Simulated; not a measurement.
A set of 12 reactions (ligand exchange), with CCSD(T)/CBS values in kJ/mol:

| reaction | ΔE |
| --- | --- |
| `C[Si](F)(Cl)N=C=O` + NH₃ → `C[Si](N)(F)Cl` + `N=C=O` | 34.9 |
| `CB[SiH](O)I` + `CCS` → `CBSCC` + `O[SiH2]I` | -110.6 |
| `[OH][Ti]([SH])([SH])[SH]` + H₂S → `[SH][Ti]([SH])([SH])[SH]` + H₂O | 29.4 |
| `O[SiH](Cl)[SiH](Cl)Cl` + CH₃OH → `CO[Si@H](Cl)[Si@H](O)Cl` + HCl | -7.8 |
| `[CH3][AlH][C]1(O)BC1` + `CBN` → `CB[NH][AlH][CH3]` + `OC1BC1` | -63.7 |
| `C[N](C)[Hf]([F])([SH])[Cl]` + HI → `C[N](C)[Hf]([F])([Cl])[I]` + H₂S | -65.2 |
| `F[SiH](Cl)I` + NH₃ → `N[SiH](F)Cl` + HI | 10.1 |
| `CSBO` + H₂S → `CSBS` + H₂O | 35.9 |
| `N[Si@H](Cl)[Si@@H](N)O` + H–F → `N[Si@H](Cl)[Si@@H](N)F` + H₂O | -43.6 |
| `[SiH3]CC[SiH3]` + `C[O][In]([OH])[OH]` → `C[O][In]([OH])[O][SiH3]` + `CC[SiH3]` | -111.0 |
| `C[B](Cl)[GeH3]` + `O=C[SeH]` → `O=C[Se][GeH3]` + `CBCl` | -75.2 |
| `N[SiH](F)CCl` + HCl → `N[SiH](Cl)CCl` + H–F | 38.1 |

Calculated with an electronic-structure code (gas phase, PBE0-D4/def2-TZVP geometries, no zero-point term in ΔE). CCSD(T)/CBS is the MP2 limit (def2-TZVPP, def2-QZVPP) plus CCSD(T) − MP2 in def2-TZVPP, frozen cores. This one scheme is used for every species. Functionals use def2-TZVPP. B3LYP here is the variant with VWN-RPA as its local correlation; programs differ in this. Elements past krypton have def2 core potentials. For Ge, Hf, I, In, Se, Ti outer-core shells are correlated without core-valence functions, which leaves a few kJ/mol of doubt a bond. Scalar relativity is left out up to krypton. One conformer a species, not always the lowest.

Give the mean, mean absolute and largest difference (level minus CCSD(T)/CBS, kJ/mol) for: r2SCAN-D4, PBE0-D4, ωB97M-V, B2PLYP, PBE, PBE0, B3LYP, HF/def2-TZVPP, MP2/def2-TZVPP, SCS-MP2/def2-TZVPP, CCSD/def2-TZVPP, MP2/def2-QZVPP, MP2/CBS(def2), CCSD/CBS(def2). (Best estimate.)

The program gave:
```tsv
level	mean	mean absolute	largest
r2SCAN-D4	2.4	3.1	9.7
PBE0-D4	3.1	4.5	9.6
ωB97M-V	1.9	4.0	14.7
B2PLYP	-0.5	4.0	8.5
PBE	5.7	7.0	17.9
PBE0	3.3	4.0	9.8
B3LYP	2.0	6.1	17.4
HF/def2-TZVPP	-3.2	16.7	-40.3
MP2/def2-TZVPP	-2.9	4.0	-14.4
SCS-MP2/def2-TZVPP	-2.4	4.5	-9.0
CCSD/def2-TZVPP	0.3	5.5	16.0
MP2/def2-QZVPP	-3.1	4.8	-17.5
MP2/CBS(def2)	-3.1	5.8	-19.5
CCSD/CBS(def2)	0.1	3.0	10.9
```

The largest T1 diagnostic in the set is 0.029, for `[SH][Ti]([SH])([SH])[SH]` (customary mark 0.02).

CCSD(T)/CBS is a level of theory with its own doubt, and the functionals carry their triple-zeta basis error, so these figures describe this set and don't rank the functionals.

Wall times of runs on species here (2 to 14 atoms): PBE0-D4/def2-TZVPP single point (40 runs), 0.15 to 14 s each on 2 to 4 threads, plus one NVIDIA H100 GPU for 9 of the runs; B97M-V/def2-TZVPP single point (27 runs), 0.45 to 25 s each on 2 to 4 threads, plus one NVIDIA H100 GPU for 3 of the runs; MP2/def2-QZVPP single point (32 runs), 4.1 to 38 s each on 2 to 4 threads, plus one NVIDIA H100 GPU for 11 of the runs; PBE0-D4/def2-TZVP vibrational analysis (26 runs), 0.8 s to 4.3 min each on 2 to 4 threads, plus one NVIDIA H100 GPU for 3 of the runs. They ran on various AMD EPYC, Arm Neoverse and Intel Xeon processors (where recorded). Some hosts and some GPUs were shared with other jobs. The program was a development build.
